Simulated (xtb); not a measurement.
xtb input (GFN1-xTB):

```bash
xtb mol.xyz --gfn 1 --opt tight --chrg 0 --uhf 0
```
mol.xyz:
```
2

Au    -0.00000000    -0.00000000    -0.01933333
H      0.00000000     0.00000000     1.52733346
```

Output:

```
           -------------------------------------------------
          |                Calculation Setup                |
           -------------------------------------------------

           -------------------------------------------------
          |                 G F N 1 - x T B                 |
           -------------------------------------------------

        Reference                      10.1021/acs.jctc.7b00118
      * Hamiltonian:
        H0-scaling (s, p, d)           1.850000    2.250000    2.000000
        zeta-weighting                 0.000000
      * Dispersion:
        s8                             2.400000
        a1                             0.630000
        a2                             5.000000
        s9                             0.000000
      * Repulsion:
        kExp                           1.500000
        rExp                           1.000000
      * Coulomb:
        alpha                          2.000000
        third order                    atomic
        anisotropic                    false
      * Halogen bond correction:
        rad-scale                      1.300000
        damping                        0.440000

          ...................................................
          :                      SETUP                      :
          :.................................................:
          :  # basis functions                  12          :
          :  # atomic orbitals                  11          :
          :  # shells                            5          :
          :  # electrons                        12          :
          :  # halogen bonds                     0          :
          :  max. iterations                   250          :
          :  Hamiltonian                  GFN1-xTB          :
          :  restarted?                      false          :
          :  GBSA solvation                  false          :
          :  PC potential                    false          :
          :  electronic temp.          300.0000000     K    :
          :  accuracy                    1.0000000          :
          :  -> integral cutoff          0.2500000E+02      :
          :  -> integral neglect         0.1000000E-07      :
          :  -> SCF convergence          0.1000000E-05 Eh   :
          :  -> wf. convergence          0.2000000E-04 e    :
          :  Broyden damping             0.4000000          :
          :  net charge                          0          :
          :  unpaired electrons                  0          :
          ...................................................

 iter      E             dE          RMSdq      gap      omega  full diag
   1     -4.3846252 -0.438463E+01  0.132E+01    3.64       0.0  T
   2     -4.4532198 -0.685946E-01  0.506E+00    2.77       1.0  T
   3     -4.4535580 -0.338204E-03  0.194E+00    2.68       1.0  T
   4     -4.4536340 -0.760186E-04  0.469E-02    2.64       1.5  T
   5     -4.4536361 -0.210003E-05  0.495E-02    2.64       1.4  T
   6     -4.4536372 -0.102882E-05  0.162E-02    2.64       4.4  T
   7     -4.4536373 -0.141256E-06  0.447E-05    2.64    1583.6  T
[...]

   *** convergence criteria satisfied after 3 iterations ***

         #    Occupation            Energy/Eh            Energy/eV
      -------------------------------------------------------------
         1        2.0000           -0.4972447             -13.5307
         2        2.0000           -0.4470637             -12.1652
         3        2.0000           -0.4470637             -12.1652
         4        2.0000           -0.4470637             -12.1652
         5        2.0000           -0.4470637             -12.1652
         6        2.0000           -0.4199828             -11.4283 (HOMO)
         7                         -0.3206469              -8.7252 (LUMO)
         8                         -0.2424612              -6.5977
         9                         -0.2424612              -6.5977
        10                         -0.0565476              -1.5387
        11                          0.3479449               9.4681
      -------------------------------------------------------------
                  HL-Gap            0.0993358 Eh            2.7031 eV
             Fermi-level           -0.3703149 Eh          -10.0768 eV

 SCC (total)                   0 d,  0 h,  0 min,  0.000 sec
 SCC setup                      ...        0 min,  0.000 sec (  7.040%)
 Dispersion                     ...        0 min,  0.000 sec (  1.519%)
 classical contributions        ...        0 min,  0.000 sec (  0.699%)
 integral evaluation            ...        0 min,  0.000 sec ( 40.961%)
 iterations                     ...        0 min,  0.000 sec ( 16.888%)
 molecular gradient             ...        0 min,  0.000 sec ( 23.617%)
 printout                       ...        0 min,  0.000 sec (  7.153%)

         :::::::::::::::::::::::::::::::::::::::::::::::::::::
         ::                     SUMMARY                     ::
         :::::::::::::::::::::::::::::::::::::::::::::::::::::
         :: total energy              -4.447839271863 Eh    ::
         :: gradient norm              0.000288123712 Eh/a0 ::
         :: HOMO-LUMO gap              2.703065930520 eV    ::
         ::.................................................::
         :: SCC energy                -4.456861519590 Eh    ::
         :: -> electrostatic           0.034361383756 Eh    ::
         :: repulsion energy           0.009172630888 Eh    ::
         :: dispersion energy         -0.000150383161 Eh    ::
         :: halogen bond corr.         0.000000000000 Eh    ::
         :: add. restraining           0.000000000000 Eh    ::
         :: total charge               0.000000000000 e     ::
         :::::::::::::::::::::::::::::::::::::::::::::::::::::

           -------------------------------------------------
          |                Property Printout                |
           -------------------------------------------------

    * Orbital Energies and Occupations

         #    Occupation            Energy/Eh            Energy/eV
      -------------------------------------------------------------
         1        2.0000           -0.4972447             -13.5307
         2        2.0000           -0.4470637             -12.1652
         3        2.0000           -0.4470637             -12.1652
         4        2.0000           -0.4470637             -12.1652
         5        2.0000           -0.4470637             -12.1652
         6        2.0000           -0.4199828             -11.4283 (HOMO)
         7                         -0.3206469              -8.7252 (LUMO)
         8                         -0.2424612              -6.5977
         9                         -0.2424612              -6.5977
        10                         -0.0565476              -1.5387
        11                          0.3479449               9.4681
      -------------------------------------------------------------
                  HL-Gap            0.0993358 Eh            2.7031 eV
             Fermi-level           -0.3703149 Eh          -10.0768 eV

  Mulliken/CM5 charges         n(s)   n(p)   n(d)
     1Au    0.12405  0.11665   0.952  0.145  9.780
     2H    -0.12405 -0.11665   1.124  0.000  0.000

Wiberg/Mayer (AO) data.
largest (>0.10) Wiberg bond orders for each atom

 ---------------------------------------------------------------------------
     #   Z sym  total        # sym  WBO       # sym  WBO       # sym  WBO
 ---------------------------------------------------------------------------
     1  79 Au   1.040 --     2 H    1.040
     2   1 H    1.040 --     1 Au   1.040
 ---------------------------------------------------------------------------

Topologies differ in total number of bonds
Writing topology from bond orders to xtbtopo.mol

 dipole moment from electron density (au)
     X       Y       Z
   0.0000  -0.0000  -1.5893  total (Debye):    4.040

           -------------------------------------------------
          |                Geometry Summary                 |
           -------------------------------------------------

      molecular mass/u    :      197.9745095
   center of mass at/Å    :        0.0000000       0.0000000       0.0081184
  moments of inertia/u·Å² :        0.0000000E+00   0.2277760E+01   0.2277760E+01
rotational constants/cm⁻¹ :             Infinity   0.7400969E+01   0.7400969E+01

optimized geometry written to: xtbopt.xyz

           -------------------------------------------------
          | TOTAL ENERGY               -4.447839271863 Eh   |
          | GRADIENT NORM               0.000288123712 Eh/α |
          | HOMO-LUMO GAP               2.703065930520 eV   |
           -------------------------------------------------

------------------------------------------------------------------------
------------------------------------------------------------------------
 total:
 SCF:
Note: The following floating-point exceptions are signalling: IEEE_DIVIDE_BY_ZERO IEEE_DENORMAL
normal termination of xtb
 ANC optimizer:
```
